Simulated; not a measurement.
The numbers below are computed, except where a source is named.
All-electron atom: Bh in [Rn] 5f14 6d5 7s2 (the NIST ground configuration).

Code: a radial shooting solver on a logarithmic mesh with Libxc functionals. Model: Dirac Kohn-Sham, PBE, spin-unpolarised, spherical densities, finite nucleus; open shells fill j = l - 1/2 first; Fermi nuclear charge, rms radius 5.97 fm (estimated from 0.836 A^(1/3) + 0.57 fm).

Energy parts (eV):
part                       energy
total                 -1137239.37
kinetic                1547315.09
electron-nucleus      -3079311.69
Hartree                 412192.50
exchange-correlation    -17435.28

Orbitals (lengths in bohr, moments of r in powers of bohr):
orbital	occ.	eigenvalue (eV)	<r>	small-component weight
1s1/2	2	-169245.8	0.01070	1.83e-01
2s1/2	2	-33631.96	0.04394	4.47e-02
2p1/2	2	-32691.79	0.03454	4.52e-02
2p3/2	4	-24301.36	0.04705	3.52e-02
3s1/2	2	-8885.638	0.1157	1.56e-02
3p1/2	2	-8433.506	0.1074	1.57e-02
3p3/2	4	-6426.383	0.1297	1.27e-02
3d3/2	4	-5717.374	0.1108	1.26e-02
3d5/2	6	-5355.073	0.1171	1.20e-02
4s1/2	2	-2463.727	0.2487	6.00e-03
4p1/2	2	-2246.422	0.2446	5.92e-03
4p3/2	4	-1685.386	0.2859	4.79e-03
4d3/2	4	-1345.504	0.2780	4.56e-03
4d5/2	6	-1250.634	0.2894	4.32e-03
4f5/2	6	-803.3642	0.2696	3.97e-03
4f7/2	8	-776.0181	0.2749	3.87e-03
5s1/2	2	-602.5978	0.4974	2.20e-03
5p1/2	2	-508.3888	0.5080	2.09e-03
5p3/2	4	-354.2418	0.5920	1.64e-03
5d3/2	4	-216.7655	0.6345	1.40e-03
5d5/2	6	-194.4351	0.6613	1.31e-03
5f5/2	6	-37.0313	0.8223	8.55e-04
5f7/2	8	-32.9516	0.8447	8.17e-04
6s1/2	2	-95.8137	1.057	5.87e-04
6p1/2	2	-64.7499	1.148	4.95e-04
6p3/2	4	-37.2279	1.408	3.29e-04
6d3/2	4	-5.0184	2.129	1.43e-04
6d5/2	1	-3.4353	2.359	1.17e-04
7s1/2	2	-7.0491	2.916	7.14e-05

The highest occupied level is 6d5/2 at -3.435 eV. The density falls to 0.001 e/bohr^3 at r = 4.71 bohr. For comparison, the ionisation energy in NIST's Atomic Spectra Database is 7.7 eV (semi-empirical). In exact Kohn-Sham theory the highest level is minus the ionisation energy, but local and semilocal functionals leave it too shallow, through self-interaction and a potential that decays too fast; potentials with the right tail come closer. The electron density at the nucleus is 2.244e+07 e/bohr^3. Summed over all electrons, <r^2> = 84.29 bohr^2, which gives a Langevin (diamagnetic) susceptibility term of -66.8 x 10^-6 cm^3/mol.

Beside tabulated values, note that spin-unpolarised runs miss the spin-polarisation part of the exchange energy of open shells.

Run time: the calculation behind this took 0.23 s of wall time on one thread (processor not recorded).
